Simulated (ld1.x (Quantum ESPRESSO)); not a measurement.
Cm (Z = 96): one change to a TM potential, before and after

ld1.x (Quantum ESPRESSO) 7.5 input, shortened:

```
&input
   title='Cm', zed=96., rel=1, dft='PBESOL', iswitch=3,
   config='[Rn] 5f7 6d1 7s1 7p1'
 /
 &inputp
   pseudotype=2, tm=.true., lloc=-2, rcloc=3.05,
   nlcc=.true., new_core_ps=.true.
 /
4
7S  1  0   1.00   0.00  2.75  2.75  0.0
7P  2  1   1.00   0.00  3.25  3.25  0.0
6D  3  2   1.00   0.00  3.85  3.85  0.0
5F  4  3   7.00   0.00  1.35  1.35  0.0
 &test
   configts(1)='5f7 6d1 7s1 7p1'
 /
```

Change: wave 6d (bound): rc 3.85 bohr becomes 6d (bound): rc 4.90 bohr.

Cutoffs: the cutoffs (Ry, on a coarse ladder) from which the occupation-weighted sum of valence levels, in a spherical-Bessel basis at the reference potential, stays within 10 and 1 mRy of its value at 400 Ry; they do not see the model core or the augmentation charge, which bear on the density cutoff. Errors are all-electron minus pseudo energies relative to the spin-unpolarised reference configuration.

Q: Predict the effect on cutoff, ghosts and configuration errors.

A: The potential gets neither clearly harder nor softer (140 Ry and 160 Ry → 140 Ry and 160 Ry); the f channel sets the loose cutoff, while the largest relative change is in d, which becomes softer; of the 7 tests that both files solve, the error grows in 4 and shrinks in 2 by more than 15 % and 0.3 meV (median size 33.8 → 6.0 meV); neither file shows a bound ghost.

| quantity | base | changed |
| --- | --- | --- |
| cutoff, loose | 140 Ry | 140 Ry |
| cutoff, tight | 160 Ry | 160 Ry |
| loose cutoff by channel (10 mRy a level) | s 6 Ry, p 6 Ry, d 10 Ry, f 120 Ry | s 6 Ry, p 6 Ry, d 8 Ry, f 120 Ry |
| bound ghosts | none | none |
| error for 5f7 6d1 7s2 7p0, meV [ΔE -3.59 eV] | -3.4 | -6.0 |
| error for 5f7 6d1 7s1 7p0, meV [ΔE 3.59 eV] | -3.8 | -3.4 |
| error for 5f7 6d1 7s0 7p0, meV [ΔE 16.39 eV] | -37 | -52 |
| error for 5f6 6d2 7s2 7p0, meV [ΔE 2.69 eV] | -499 | -629 |
| error for 5f8 6d0 7s1 7p0, meV [ΔE -0.55 eV] | -588 | -704 |
| error for 5f7 6d2 7s0 7p0, meV [ΔE 5.73 eV] | -34 | +3.7 |
| error for 5f7 6d1 7s0 7p1, meV [ΔE 8.10 eV] | +3.1 | -1.7 |

Of two timed runs behind this, the shorter needed 3.1 s of wall time and the longer 4.4 s, on one thread (processor not recorded).
